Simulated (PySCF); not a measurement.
Level of theory: PBE-D3(BJ)/def2-TZVP // B3LYP-D3(BJ)/def2-TZVP (PySCF 2.14.0). Isolated molecules, 0 K electronic values unless said otherwise. One relaxed conformer stands for a flexible species; it need not be the lowest. Delta-SCF ions had no search for a lower state. Excitations are Tamm–Dancoff values on a coarser integration grid. The basis has no diffuse functions, so Rydberg states are missing or too high.

Reference species (SMILES): `[SiH2]1BB1` (neutral, multiplicity 1).

```
Property                                 Result
--------------------------------------  -------
S1 excitation (TDA)                     4.25 eV
vertical ionisation energy (Delta-SCF)  9.12 eV
S1 oscillator strength                    0.003
```

Changed species: `[H]/B=[SiH]\B`.

Task: Predict the effect on the S1 excitation (TDA), vertical ionisation energy (Delta-SCF) and S1 oscillator strength.

Result: the S1 excitation (TDA) drops by 2.47 eV, to 1.78 eV; the vertical ionisation energy (Delta-SCF) falls by 0.74 eV, to 8.38 eV; the S1 oscillator strength stays essentially unchanged.
